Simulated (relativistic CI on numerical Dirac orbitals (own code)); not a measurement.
## One change at a time: Cn38+

Base calculation: Dirac-Coulomb-Breit CI, orbitals from a KLI potential per configuration, model QED (radiative potential, 1s self-energy scaled to tabulated hydrogen-like ionisation energies up to Z = 110 and extrapolated), unscaled Slater integrals.

Configurations in the expansion (outside the closed core [Kr] 4d10 4f14): 5s2.5p6.5d6, 5s2.5p6.5d5.5f, 5s2.5p5.5d7, 5s2.5p4.5d8, 5s2.5p6.5d5.5g, 5s2.5p6.5d5.6s, 5s.5p6.5d7, 5s2.5p6.5d4.5f.6s, 5s2.5p6.5d5.6p, 5s2.5p6.5d4.6s2, 5p6.5d8, 5s2.5p6.5d5.6d, 5s2.5p6.5d5.7s, 5s.5p6.5d6.6s, 5s.5p6.5d5.6s2, 5p6.5d7.6s. Levels of other configurations are missing.

Variants: (1) valence Slater integrals scaled by 0.9; (2) configuration mixing switched off. Shifts of the energy above 5s2.5p6.5d6 3F_4, in cm⁻¹, for the lowest level and the first level of each name with at least 55 % of one term (blank where a level changes its place among those of its configuration and J or its character, or is not in the variant):

```
            Level     Base    Δ(1)    Δ(2)
 5s2.5p6.5d6 3F_4        0       0       0
 5s2.5p6.5d6 3P_0    68393   -5689   +6174
 5s2.5p6.5d6 5D_3   291247   +2101   -1470
 5s2.5p6.5d6 3G_5   319528   -1103   -2057
 5s2.5p6.5d6 3H_6   322897   -1544   -3394
 5s2.5p6.5d6 3P_1   372954   -5580   +4518
 5s2.5p6.5d6 3F_3   379466   -6518   +3889
 5s2.5p6.5d6 5D_2   597672   +2573   -1723
 5s2.5p6.5d6 5D_0   603398   +1917    -750
 5s2.5p6.5d6 3H_5   631059    -988   -2891
 5s2.5p6.5d6 1I_6   643429   -2373   -3792
 5s2.5p6.5d6 1S_0   790480  -15883  +10575
5s2.5p5.5d7 5G°_6  1630569  +10510   -1216
5s2.5p5.5d7 3P°_0  1653004   +8209    +960
```

At this charge energies of transitions that change n are usually good to better than 1 %, and those within a shell (Δn = 0) to a few per cent. Terms inside the open d or f shell come out 10 to 20 % too wide with unscaled integrals.

Ionisation energy from the two ground configurations alone: base 1363.45 eV.

LS names give the leading component of a level, which can be under half, so a name can repeat, a term be missing and a line seem to break the LS rules.

Run times: 3 timed runs behind this needed 3.3 to 3.4 s of wall time each, on one thread (processor not recorded).
